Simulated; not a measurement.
Reactions of `C1=NC[Se]1`.

Computed with an electronic-structure code on PBE0-D4/def2-TZVP structures; ΔE is electronic, products minus reactants. CBS: MP2 limit from def2 TZ/QZ plus the TZ coupled-cluster correction, frozen cores. This one scheme is used for every species, atoms too. Functionals use def2-TZVPP. Open shells (•) are unrestricted, without spin–orbit coupling. Spin–orbit coupling would lower the free atoms: a little for C; clearly for Se. Bonds to Se are less sure, by a few kJ/mol each and by 10 to 20 or more in all where they break to atoms, as the def2 sets lack core-valence functions. Scalar relativity is left out up to krypton. Each species was taken in one conformer, which may not be the lowest.

```csv
reaction,CCSD(T)/CBS(def2) (eV)
`C1=NC[Se]1` → `N#CC[SeH]`,?
`C1=NC[Se]1` → `[SeH]C1=NC1`,0.86
`C1=NC[Se]1` → `C[Se]C#N`,-0.75
`C1=NC[Se]1` → 2 C• + 3 H• + N• + Se•,27.44
`C1=NC[Se]1` → `CN=C=[Se]`,-0.79
```

Question: Fill in the missing values. (An estimate is asked.)

Answer: the program gave: `C1=NC[Se]1` → `N#CC[SeH]`: -0.75 eV.

Largest T1 diagnostic: 0.014, for `CN=C=[Se]`.

Wall-clock times of runs on species here (7 atoms): PBE0-D4/def2-TZVPP single point (5 runs), 2.5 to 3.3 s each; PBE0-D4/def2-TZVP vibrational analysis (5 runs), 85 s to 1.9 min each. They ran on 2 threads of Arm Neoverse V1 or Arm Neoverse V2. The hosts were shared, and the program was a development build.
